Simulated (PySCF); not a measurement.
Geometry:
```csv
atom,x (Å),y (Å),z (Å)
Si1,-3.205,0.293,0.199
C2,-2.262,-0.733,-1.092
Si3,-0.398,-0.405,-1.160
O4,0.149,-0.605,0.354
Si5,1.233,-0.322,1.514
O6,2.586,0.316,0.901
Si7,3.544,0.774,-0.321
H8,-3.077,1.724,-0.096
H9,-2.722,0.016,1.553
H10,-4.630,-0.063,0.131
H11,-2.682,-0.548,-2.080
H12,-2.435,-1.789,-0.884
H13,0.312,-1.377,-1.999
H14,-0.111,0.961,-1.607
H15,0.679,0.682,2.410
H16,1.579,-1.619,2.076
H17,4.707,1.336,0.362
H18,2.841,1.770,-1.131
H19,3.885,-0.403,-1.120
```

Theoretical values (PySCF 2.14): geometry from GFN2-xTB, shieldings: GIAO PBE0/pcSseg-1. No solvent, averaged over atoms made equivalent by symmetry, fast rotation or ring inversion, one computed conformer, non-relativistic Hamiltonian.

Chemical shifts δ = σref − σ; ¹³C (σref 186.93) and ¹H (σref 31.72) and ²⁹Si (σref 349.16) vs TMS; ¹⁷O (σref 336.08) against H2O, all at this level.

```json
{"atoms": "C2", "nucleus": "¹³C", "count": "1", "Hirshfeld charge": "-0.25", "δ (ppm)": "-5.8"}
{"atoms": "H13/H14", "nucleus": "¹H", "count": "2", "Hirshfeld charge": "-0.09", "δ (ppm)": "5.39"}
{"atoms": "H15/H16", "nucleus": "¹H", "count": "2", "Hirshfeld charge": "-0.08", "δ (ppm)": "?"}
{"atoms": "Si5", "nucleus": "²⁹Si", "count": "1", "Hirshfeld charge": "0.46", "δ (ppm)": "?"}
{"atoms": "Si1", "nucleus": "²⁹Si", "count": "1", "Hirshfeld charge": "0.31", "δ (ppm)": "-76.2"}
{"atoms": "H17/H18/H19", "nucleus": "¹H", "count": "3", "Hirshfeld charge": "-0.08", "δ (ppm)": "5.23"}
{"atoms": "H11/H12", "nucleus": "¹H", "count": "2", "Hirshfeld charge": "0.04", "δ (ppm)": "-0.06"}
{"atoms": "Si7", "nucleus": "²⁹Si", "count": "1", "Hirshfeld charge": "0.39", "δ (ppm)": "?"}
{"atoms": "O6", "nucleus": "¹⁷O", "count": "1", "Hirshfeld charge": "-0.31", "δ (ppm)": "41.8"}
{"atoms": "H8/H9/H10", "nucleus": "¹H", "count": "3", "Hirshfeld charge": "-0.08", "δ (ppm)": "4.08"}
{"atoms": "Si3", "nucleus": "²⁹Si", "count": "1", "Hirshfeld charge": "0.41", "δ (ppm)": "?"}
{"atoms": "O4", "nucleus": "¹⁷O", "count": "1", "Hirshfeld charge": "-0.30", "δ (ppm)": "63.4"}
```

Q: Complete the table.

A: 
- H15/H16: 4.92 ppm, hydrogen on a silicon bonded to 2 O
- Si3: -25.0 ppm, silicon bonded to C, O, 2 H
- Si7: -44.3 ppm, silicon bonded to O, 3 H
- Si5: -45.6 ppm, silicon bonded to 2 O, 2 H

Shifts are as computed. Against solution values, carbons near 30 ppm lie about +3 ppm off and those near 130 ppm about +5 ppm. Of 1211 compounds with measured shifts, 218 miss one by over three times the rms of a fit or turn the order of signals round; such compounds aren't used in these exercises. Experimental scales use liquid or dissolved standards, which lie at an offset from isolated H2O (liquid H2O: subtract about 36 ppm).

The PBE0/pcSseg-1 NMR shielding run behind this (19 atoms in its input) took 46 s on one thread of Arm Neoverse V2, with a peak memory of 0.93 GiB. The host was shared with other jobs, which can slow a run.
